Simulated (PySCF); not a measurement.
## TaCp(OMe)4: computed shieldings and shifts

TaCp(OMe)4, C9H17O4Ta, point group C1.

Geometry:
```
atom   x (Å)   y (Å)   z (Å)
 Ta1   0.004   0.000  -0.090
  C2   1.183  -0.597   1.999
  C3  -0.191  -0.827   2.255
  C4  -0.858   0.419   2.220
  C5   0.102   1.423   1.941
  C6   1.365   0.794   1.808
  H7   1.957  -1.359   1.919
  H8  -0.661  -1.799   2.399
  H9  -1.929   0.577   2.335
 H10  -0.099   2.485   1.817
 H11   2.303   1.290   1.560
 O12   1.702  -0.144  -1.010
 C13   2.586   0.658  -1.709
 H14   2.986   0.123  -2.588
 H15   3.444   0.951  -1.074
 H16   2.080   1.580  -2.052
 O17  -0.063   1.715  -0.994
 C18  -1.021   2.678  -1.266
 H19  -0.776   3.210  -2.202
 H20  -1.074   3.431  -0.455
 H21  -2.019   2.215  -1.368
 O22  -1.904   0.025  -0.461
 C23  -2.933  -0.891  -0.314
 H24  -2.599  -1.903  -0.605
 H25  -3.794  -0.604  -0.944
 H26  -3.287  -0.942   0.735
 O27  -0.168  -1.882  -0.522
 C28   0.694  -2.934  -0.781
 H29   1.618  -2.570  -1.267
 H30   0.212  -3.673  -1.445
 H31   0.982  -3.458   0.152
```

GIAO calculations in PySCF 2.14.0 with density-fitted response routines on the PBE0-D3(BJ)/def2-SVP structure: isolated species, scalar relativity only through the core potential, equivalent atoms averaged; basis pcSseg-1 (def2-TZVP on Ta).

(1) Give the isotropic shieldings (ppm) with KT2, PBE0.

(2) And the chemical shifts, against references computed in the same way?

(3) Which part of the shielding of O12/O17/O22/O27 depends on the functional?

Answers

(1) 
| atoms | environment | KT2 | PBE0 |
| --- | --- | --- | --- |
| O12/O17/O22/O27 | oxygen bonded to C, Ta | 55.8 | 82.1 |
| C2/C3/C4/C5/C6 | carbon bonded to 2 C, Ta, H | 77.5 | 69.6 |
| C13/C18/C23/C28 | carbon bonded to O, 3 H | 115.7 | 119.8 |
| H7/H8/H9/H10/H11 | hydrogen on a carbon bonded to 2 C, Ta | 25.06 | 24.99 |
| H14/H15/H16/H19/H20/H21/H24/H25/H26/H29/H30/H31 | hydrogen on a carbon bonded to O | 27.06 | 27.36 |
| HOMO–LUMO gap (eV) | – | 3.56 | 5.69 |

(2) 
```json
{"atoms": "O12/O17/O22/O27", "nucleus, reference": "¹⁷O, H2O", "KT2": "274.9", "PBE0": "252.5"}
{"atoms": "C2/C3/C4/C5/C6", "nucleus, reference": "¹³C, TMS", "KT2": "105.7", "PBE0": "114.8"}
{"atoms": "C13/C18/C23/C28", "nucleus, reference": "¹³C, TMS", "KT2": "67.6", "PBE0": "64.6"}
{"atoms": "H7/H8/H9/H10/H11", "nucleus, reference": "¹H, TMS", "KT2": "6.12", "PBE0": "6.28"}
{"atoms": "H14/H15/H16/H19/H20/H21/H24/H25/H26/H29/H30/H31", "nucleus, reference": "¹H, TMS", "KT2": "4.12", "PBE0": "3.90"}
```

(3) Diamagnetic: KT2 404, PBE0 404 ppm; paramagnetic: KT2 -349, PBE0 -322 ppm. The diamagnetic part, set mainly by inner electrons, hardly moves; the paramagnetic part goes with low-lying magnetically allowed excitations and carries the spread.

Ta is described by an effective core potential, so it has no shielding of its own here; spin–orbit effects on the atoms bonded to it, which can be large, are absent, and the values of these neighbours are rough. Unscaled 17O shifts of doubly bonded oxygen tend to come out too high, by tens of ppm or more. Experimental scales use liquid or dissolved standards, which lie at an offset from isolated H2O (liquid H2O: subtract about 36 ppm).

Wall time of the runs with 31 atoms in the input: KT2/pcSseg-1 Ta:def2-TZVP NMR shielding, 88 s; PBE0/pcSseg-1 Ta:def2-TZVP NMR shielding, 91 s. They ran on 2 threads of Intel Xeon 6975P-C. This isn't a like-for-like benchmark. The hosts were shared with other jobs.
